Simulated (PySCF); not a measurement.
Job file and geometry (Å, from GFN2-xTB) of an NMR shielding run on `C=C[C@@H]1C[AsH]BN1`, C₄H₉AsBN, PySCF 2.14.0, density-fitted response routines, GIAO PBE0/pcSseg-1 NMR shielding, non-relativistic, gas phase; density fitting, a coarse starting grid and PySCF grid level 2 are the driver's defaults:

```
$ OMP_NUM_THREADS=1 python probes_run.py task.json out

{"job": {"kind": "nmr", "xc": "PBE0", "basis": "pcSseg-1"}, "charge": 0, "multiplicity": 1}
C     -1.078710    -2.104325    -0.859151
C     -0.984722    -1.150672     0.048454
C      0.036372    -0.054528     0.024072
C      1.074888    -0.254205     1.131639
As     1.812486     1.527993     1.649541
B      0.049087     2.239546     0.929361
N     -0.590334     1.246404     0.225877
H     -1.810252    -2.891064    -0.788772
H     -0.417838    -2.143237    -1.709983
H     -1.653876    -1.126871     0.900088
H      0.544752    -0.053582    -0.954023
H      1.842618    -0.964001     0.819558
H      0.584793    -0.669254     2.019194
H      2.496887     1.758845     0.309869
H     -0.440943     3.298680     1.033325
H     -1.472805     1.349214    -0.255493
```

Question: Write the output of this run.

Answer: 
```
coarse grid: 60600 points
cycle   1  E = -2472.4522375353  dE =  1.848e-02  |g| = 7.587e-01  |ddm| = 3.695e+00
cycle   2  E = -2472.4532292346  dE = -9.917e-04  |g| = 6.040e-01  |ddm| = 7.511e-01
cycle   3  E = -2472.5002042594  dE = -4.698e-02  |g| = 1.390e-01  |ddm| = 5.010e-01
cycle   4  E = -2472.5041721808  dE = -3.968e-03  |g| = 4.920e-02  |ddm| = 1.700e-01
cycle   5  E = -2472.5047351328  dE = -5.630e-04  |g| = 1.149e-02  |ddm| = 4.477e-02
cycle   6  E = -2472.5047671321  dE = -3.200e-05  |g| = 3.266e-03  |ddm| = 1.252e-02
cycle   7  E = -2472.5047695253  dE = -2.393e-06  |g| = 1.028e-03  |ddm| = 3.432e-03
final grid: 128456 points
cycle   8  E = -2472.5047507683  dE =  2.365e-07  |g| = 1.601e-03  |ddm| = 4.191e-03
cycle   9  E = -2472.5047495425  dE =  1.226e-06  |g| = 2.733e-03  |ddm| = 3.961e-03
cycle  10  E = -2472.5047514249  dE = -1.882e-06  |g| = 2.236e-04  |ddm| = 2.367e-03
cycle  11  E = -2472.5047514379  dE = -1.299e-08  |g| = 2.934e-05  |ddm| = 2.449e-04
cycle  12  E = -2472.5047514380  dE = -1.401e-10  |g| = 9.206e-06  |ddm| = 3.612e-05
converged SCF energy = -2472.5047514380

GIAO shielding tensors (ppm)
atom      isotropic    diamagn.    paramagn.     s11        s22        s33       span
  0 C       64.799     254.028    -189.229    -47.199     79.591    162.005    209.204
  1 C       34.859     255.711    -220.853    -86.611     50.793    140.394    227.005
  2 C      113.526     244.552    -131.026     87.470    114.892    138.215     50.745
  3 C      155.105     248.428     -93.322    127.898    157.298    180.121     52.223
  4 As    1666.718    2877.805   -1211.087   1482.311   1653.990   1863.853    381.542
  5 B       53.143     194.769    -141.627     13.967     36.876    108.584     94.617
  6 N       94.642     320.465    -225.823    -10.751    140.773    153.903    164.653
  7 H       26.314      28.625      -2.311     23.283     25.264     30.395      7.112
  8 H       26.150      31.744      -5.594     22.310     25.294     30.845      8.535
  9 H       25.658      31.869      -6.211     22.383     25.046     29.545      7.162
 10 H       27.525      32.776      -5.251     24.379     25.793     32.401      8.022
 11 H       29.699      30.643      -0.943     24.471     28.337     36.290     11.819
 12 H       30.494      30.928      -0.434     24.096     29.928     37.457     13.361
 13 H       28.875      29.858      -0.982     22.080     24.825     39.720     17.640
 14 H       25.884      29.351      -3.467     24.797     25.224     27.633      2.836
 15 H       26.170      32.109      -5.939     20.759     25.470     32.282     11.523
```

Relativistic effects, spin–orbit coupling among them, are left out; they matter for As and for the light atoms bonded to it.

Size and cost of the density-fitted run: 188 basis functions, 35 s wall time on 1 thread of an Arm Neoverse V1, shared host; peak memory 0.8 GiB.
